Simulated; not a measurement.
Two structures of CH$_{5}$BFN, singlet, reached by relaxing down either side of one saddle point (PBE0-D4/def2-TZVP). Energies are electronic, without zero-point energy. Program: an electronic-structure code. Basis: def2-TZVPP and def2-QZVPP. Cores are frozen in the correlated methods. Extrapolation: Hartree–Fock as exp(−7.88 √X), correlation as X^−2.97. First:

```
9
angstrom
B 0.0591 -0.0478 0.5403
F 0.1304 0.3522 1.8251
N 0.2218 -1.4126 0.2937
H 0.3850 -2.0781 1.0298
C -0.1963 1.0298 -0.5676
H 0.1863 -1.8090 -0.6272
H 0.5885 1.7919 -0.5414
H -1.1375 1.5537 -0.3746
H -0.2375 0.6198 -1.5782
```

Second:

```json
{"atom": "B1", "x (Å)": "-0.0115", "y (Å)": "-0.2574", "z (Å)": "-0.4720"}
{"atom": "F2", "x (Å)": "0.3674", "y (Å)": "-0.8047", "z (Å)": "2.6061"}
{"atom": "N3", "x (Å)": "0.1873", "y (Å)": "-1.4251", "z (Å)": "-0.0778"}
{"atom": "H4", "x (Å)": "0.3073", "y (Å)": "-1.0256", "z (Å)": "1.6921"}
{"atom": "C5", "x (Å)": "-0.2481", "y (Å)": "1.2042", "z (Å)": "-0.8445"}
{"atom": "H6", "x (Å)": "0.3210", "y (Å)": "-2.4102", "z (Å)": "-0.0888"}
{"atom": "H7", "x (Å)": "0.5939", "y (Å)": "1.8230", "z (Å)": "-0.5274"}
{"atom": "H8", "x (Å)": "-1.1524", "y (Å)": "1.5822", "z (Å)": "-0.3630"}
{"atom": "H9", "x (Å)": "-0.3649", "y (Å)": "1.3135", "z (Å)": "-1.9249"}
```

(1) Which bonds change from the first to the second?

(2) Give the saddle point's structure and its height above each. (An estimate is asked for; the value comes from the calculation.)

The T1 diagnostic stays at or below 0.015.

Answers

(1) CH₅BFN ([CH3][B]([NH2])[F]) → CH₄BN ([CH3][B][NH]) + HF; bonds formed: F2–H4; bonds broken: B1–F2, N3–H4.

(2) By the calculation: 3.173 eV above the first and 0.711 eV above the second (CCSD(T) at an estimated basis limit (MP2 extrapolated from triple and quadruple zeta, plus CCSD(T) − MP2 in triple zeta)).
```csv
atom,x (Å),y (Å),z (Å)
B1,0.0376,-0.2915,-0.0264
F2,0.1951,-0.1229,1.8399
N3,0.2276,-1.5739,0.1114
H4,0.2935,-1.1113,1.4530
C5,-0.2112,1.1033,-0.6124
H6,0.2776,-2.3670,-0.4958
H7,0.6153,1.7754,-0.3716
H8,-1.1243,1.5374,-0.1996
H9,-0.3113,1.0503,-1.6986
```

Labels in which every atom is bracketed show which atoms are joined, not bond orders.

For scale, one of the runs: CCSD(T)/def2-TZVPP, 194 basis functions, launched by `dft run in.yaml --threads 2 --pin off --events-out ev --progress --plain --max-ram 4352MiB`. Time: 69 s of wall clock on 2 CPU threads of an Arm Neoverse V1; the host was shared. Peak host memory: 2.4 GiB.
